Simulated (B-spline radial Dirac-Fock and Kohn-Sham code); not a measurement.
Model: independent-particle radiative and Coulomb Auger rates from relativistic LDA hole-state orbitals, with Dirac-Fock energies. Program: a radial atomic solver. Free neutral atoms.

Problem. Order these holes by natural width, smallest first.
A. Sm K (1s)
B. Lr L2 (2p1/2)
C. Te M5 (3d5/2)
D. Sb K (1s)
E. Hf M5 (3d5/2)

Solution. C (0.577 eV), E (1.67 eV), D (8.97 eV), B (13.2 eV), A (19.2 eV).

Values without a named source are computed, but for edge energies of neutral atoms, which are taken from tables.
